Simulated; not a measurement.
A set of 12 reactions (isomerisation), with CCSD(T)/CBS values in kJ/mol:

| reaction | ΔE |
| --- | --- |
| `C[Si@H]1[SiH2][C@H]1F` → `F[C@H]1C[Si@H]1[SiH3]` | -7.5 |
| `CCCBO` → `CC(C)BO` | 7.2 |
| `BC(=C)[NH][GeH3]` → `B[CH]([GeH3])C=N` | 3.1 |
| `C1N[SiH2]S1` → `CS[Si]N` | -39.9 |
| `CB(S)C[SiH3]` → `CB[SiH2]SC` | 125.9 |
| `[SiH3]BN[SiH3]` → `NB[SiH2][SiH3]` | 25.9 |
| `F[SiH2]C1CO1` → `C[C@H]1O[Si@H]1F` | -118.3 |
| `OC[SiH2]O[SiH3]` → `C[SiH2][SiH](O)O` | -100.0 |
| `C[N](C)[InH]`• → `[CH2][N](C)[InH2]`• | 54.2 |
| `FC1N=C[SiH2]O1` → `OC(F)=C=N[SiH3]` | 222.9 |
| `F[SiH2]C1CO1` → `FC1CO[SiH2]1` | 55.9 |
| `C=CB(C)[SiH3]` → `BC[SiH]1CC1` | 22.8 |

Isolated molecules relaxed with PBE0-D4/def2-TZVP; ΔE leaves out vibrations. CBS: MP2 limit from def2 TZ/QZ plus the TZ coupled-cluster correction, frozen cores. Functionals use def2-TZVPP. B3LYP here is the variant with VWN-RPA as its local correlation; programs differ in this. No spin–orbit coupling; open shells (•) take unrestricted orbitals. Elements past krypton have def2 core potentials. For Ge, In outer-core shells are correlated without core-valence functions, which leaves a few kJ/mol of doubt a bond. Scalar relativity is left out up to krypton. One conformer a species, not always the lowest. Close contacts that the SMILES don't draw, and that count in the energies: H···Si 1.62 Å in `C[Si@H]1[SiH2][C@H]1F`.

**Question.** Give the mean, mean absolute and largest difference (level minus CCSD(T)/CBS, kJ/mol) for: PBE-D4, r2SCAN-D4, PBE0-D4, B3LYP-D4, ωB97X-V, ωB97M-V, PBE, B3LYP, HF/def2-TZVPP, MP2/def2-TZVPP, CCSD(T)/def2-TZVPP, HF/def2-QZVPP, HF/CBS(def2), CCSD/CBS(def2). (An estimate is asked.)

**Answer.** Computed: 
| level | mean | mean absolute | largest |
| --- | --- | --- | --- |
| PBE-D4 | -7.4 | 9.9 | -33.3 |
| r2SCAN-D4 | -4.0 | 4.7 | -17.7 |
| PBE0-D4 | -3.9 | 6.7 | -15.5 |
| B3LYP-D4 | -1.7 | 7.2 | -29.9 |
| ωB97X-V | -0.1 | 5.1 | 13.0 |
| ωB97M-V | -1.0 | 5.3 | 11.6 |
| PBE | -8.3 | 10.4 | -37.3 |
| B3LYP | -3.2 | 8.8 | -36.7 |
| HF/def2-TZVPP | 5.5 | 15.8 | 41.7 |
| MP2/def2-TZVPP | 1.8 | 6.1 | -15.9 |
| CCSD(T)/def2-TZVPP | 0.2 | 2.4 | 5.4 |
| HF/def2-QZVPP | 5.9 | 15.8 | 40.8 |
| HF/CBS(def2) | 6.0 | 15.8 | 40.7 |
| CCSD/CBS(def2) | 0.8 | 1.8 | 3.9 |

The largest T1 diagnostic in the set is 0.019, for `C[N](C)[InH]`• (customary mark 0.045).

CCSD(T)/CBS is a level of theory with its own doubt, and the functionals carry their triple-zeta basis error, so these figures describe this set and don't rank the functionals.

Wall times of runs on species here (9 to 14 atoms): PBE-D4/def2-TZVPP single point (23 runs), 1.1 to 8 s each on 2 to 4 threads, plus one NVIDIA H100 GPU for 3 of the runs; r2SCAN-D4/def2-TZVPP single point (23 runs), 1.7 to 18 s each on 2 to 4 threads, plus one NVIDIA H100 GPU for 3 of the runs; MP2/def2-QZVPP single point (23 runs), 2.5 to 40 s each on 2 to 4 threads, plus one NVIDIA H100 GPU for 4 of the runs; PBE0-D4/def2-TZVP vibrational analysis (6 runs), 61 s to 4.3 min each on 2 to 4 threads. They ran on various AMD EPYC, Arm Neoverse and Intel Xeon processors (where recorded). Some hosts and some GPUs were shared with other jobs. The program was a development build.
